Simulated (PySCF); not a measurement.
# [C4H10B]-: core ionisation energies

Compound: C4H10B (charge -1).
Z-matrix (Å and degrees, PBE0-D3(BJ)/def2-SVP geometry), rows numbered from 1:
```
B 
C   1  1.6313
C   2  1.5538  1  120.40
C   3  1.5393  2   89.61  1  -142.02
C   4  1.5393  3   87.83  2    18.68
H   1  1.2535  2  110.75  3   -67.11
H   1  1.2570  2  108.83  3    52.55
H   1  1.2536  2  110.60  3   172.10
H   2  1.1103  1  111.57  3   127.34
H   3  1.1043  2  110.05  1   -29.30
H   3  1.1052  2  118.86  1    95.95
H   4  1.1048  3  111.34  2   -93.45
H   4  1.1074  3  118.75  2   140.56
H   5  1.1052  2  118.88  1   -95.75
H   5  1.1043  2  110.01  1    29.48
```

Computed with delta-SCF UKS SCAN, pcX-2 on the ionised atom, pcseg-1 elsewhere, spin-free X2C (PySCF). These are vertical core ionisation energies against the vacuum level, from separate self-consistent calculations with and without the core hole.

Q: What binding energy does each computed site have?

A: 
```
atom(s)                environment  level  binding energy (eV)  above the level's lowest (eV)  count
     C4  four-membered-ring carbon   C 1s               286.20                          +1.78      1
  C3/C5  four-membered-ring carbon   C 1s               285.61                          +1.19      2
     C2  sp3 carbon bound to boron   C 1s               284.42                           0.00      1
     B1      four-coordinate boron   B 1s               187.41                           0.00      1
```

The listed C 1s values span 1.78 eV, from C2 (bonded to 2 C, H and B) to C4 (bonded to 2 C and 2 H).

Q: Express the binding energy of B 1s of B1 in atomic units and per mole.

A: 187.41 eV = 6.8872 Eh = 18082 kJ/mol.

Q: What is the longest wavelength that can ionise B 1s of B1 vertically?

A: λ = hc/E = 12398.42 eV Å / 187.41 eV = 66.157 Å.

The first atom of each set that the bonding makes equivalent was ionised and stands for the set. The species carries charge -1, so core ionisation leaves a neutral species. The basis sets have no added diffuse functions. Geometry: PBE0-D3(BJ)/def2-SVP, one conformer, isolated ion. The geometry's basis has no diffuse functions, a weakness for an anion.

Time: 24 s of wall time. Hardware: one thread, x86-64 server, shared host.
